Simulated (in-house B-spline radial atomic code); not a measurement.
Inner levels of polonium as electrons are removed. A shift is the extra binding of the orbital against the neutral atom ([Xe] 4f14 5d10 6s2 6p4). The density at the nucleus is averaged over the nuclear charge. Computed with a radial B-spline atomic code at the basis-set limit: Dirac-Hartree-Fock, average of the configuration, finite nuclei.

```csv
ion,configuration,shift of 1s1/2 (eV),radius of 1s1/2 (bohr),Σ<r²> (bohr²)
Po62+,[Ar] 3d4,4515.93,0.015536,0.37019
Po63+,[Ar] 3d3,4724.24,0.015536,0.34292
Po64+,[Ar] 3d2,4935.02,0.015536,0.31633
Po65+,[Ar] 3d1,5148.25,0.015537,0.2904
Po66+,[Ne] 3s2 3p6,5363.94,0.015537,0.26512
Po67+,[Ne] 3s2 3p5,5593.59,0.015535,0.23471
Po68+,[Ne] 3s2 3p4,?,?,?
Po69+,[Ne] 3s2 3p3,6059.13,0.015531,0.17544
Po70+,[Ne] 3s2 3p2,6295.03,0.015529,0.14655
Po71+,[Ne] 3s2 3p1,6533.02,0.015527,0.11815
Po72+,[Ne] 3s2,6773.09,0.015524,0.09022
Po73+,[Ne] 3s1,?,?,?
Po74+,[He] 2s2 2p6,7242.72,0.015522,0.035102
Po75+,[He] 2s2 2p5,7801.4,0.015513,0.030658
Po76+,[He] 2s2 2p4,?,?,?
Po77+,[He] 2s2 2p3,8934.49,0.015495,0.022074
Po78+,[He] 2s2 2p2,9508.91,0.015485,0.017928
Po79+,[He] 2s2 2p1,10088.6,0.015476,0.013876
Po80+,[He] 2s2,10673.5,0.015466,0.0099155
Po81+,[He] 2s1,11212.5,0.015465,0.0052531
Po82+,1s2,11755.1,0.015458,0.0006632
Po83+,1s1,13438.5,0.015373,0.00032783
```

**Question.** Fill in the row of Po68+.

**Answer.** shift of 1s1/2 (eV): 5825.32; radius of 1s1/2 (bohr): 0.015533; Σ<r²> (bohr²): 0.20482.

**Question.** Fill in the row of Po73+.

**Answer.** shift of 1s1/2 (eV): 7007.02; radius of 1s1/2 (bohr): 0.015524; Σ<r²> (bohr²): 0.062466.

**Question.** Fill in the row of Po76+.

**Answer.** shift of 1s1/2 (eV): 8365.33; radius of 1s1/2 (bohr): 0.015504; Σ<r²> (bohr²): 0.026316.

Timing: 23 timed runs behind this took 0.11 to 1.8 s of wall time each (median 0.41 s), on one thread (processor not recorded).
